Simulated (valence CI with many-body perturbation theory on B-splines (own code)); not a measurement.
# Md29+: what the settings do

Computed by configuration interaction combined with many-body perturbation theory (CI+MBPT): four valence electrons over a frozen Dirac-Fock core [Xe] 4f14, radial functions for each j: 6 s, 6 p, 5 d, 5 f, 1 g, with the one-electron correlation potential Σ1 (screened to all orders), the two-electron term Σ2, the three-electron term Σ3, Breit, model QED; selected single and double excitations, second order for the rest, scaled by the run's own slope (own B-spline code, finite nucleus).

No measured spectrum was set against this ion. As an estimate, large intervals hold to a few tenths of a per cent, small ones and those within an open d or f shell to about a per cent. Only levels of the ground parity were solved; by the run's estimate the other parity begins above the list, which can be wrong where configurations are misplaced.

The reference run has the lowest level (5d3/2^4) J=0 and an ionisation energy of 886.270 eV. Its largest variational space holds 8602 state functions.

Levels are named by their leading jj configuration (3d3/2^4 stands for four electrons in 3d with j = 3/2), which in mixed levels can hold well under half, so a name can repeat and another be missing. Letters in brackets count levels of one name in rising energy.

Changed runs:
A. QED terms on → off
B. Breit term on → off; QED terms on → off
C. natural orbitals for correlation on → off; selection threshold (hartree) 2e-08 → 1e-06
D. correlating orbitals by l 3 3 3 3 1 → 0 0 0 0 0 (bad on purpose)

Excitation energies of the reference run in cm⁻¹, and shifts in cm⁻¹:

```tsv
Level	Reference	A	B	C	D
(5d3/2^3 5d5/2) J=1	142793	-383	+2006	-203	-488
(5d3/2^3 5d5/2) J=4	171164	-383	+2279	+3.1	+402
(5d3/2^3 5d5/2) J=2	175229	-396	+2180	-27	+449
(5d3/2^3 5d5/2) J=3	182159	-391	+2196	+25	+648
(5d3/2^2 5d5/2^2) J=0 [a]	305561	-764	+3936	-216	-539
(5d3/2^2 5d5/2^2) J=2 [a]	305895	-753	+3950	-184	-107
(5d3/2^2 5d5/2^2) J=4 [a]	313487	-768	+4236	-189	-129
(5d3/2^2 5d5/2^2) J=3 [a]	315501	-767	+4122	-195	-45
(5d3/2^2 5d5/2^2) J=5	326300	-764	+4354	-92	+413
(5d3/2^2 5d5/2^2) J=1	334185	-771	+4065	-45	+599
(5d3/2^2 5d5/2^2) J=6	334772	-765	+4544	-43	+696
(5d3/2^2 5d5/2^2) J=3 [b]	341570	-761	+4154	+21	+951
Ionisation energy (eV)	886.270	-0.086	+0.584	-0.049	-0.101
```

Run times: 5 timed runs behind this took 33 to 51 s of wall time each (median 50 s), on one thread of Arm Neoverse V2. The hosts were shared, so the times are rough.
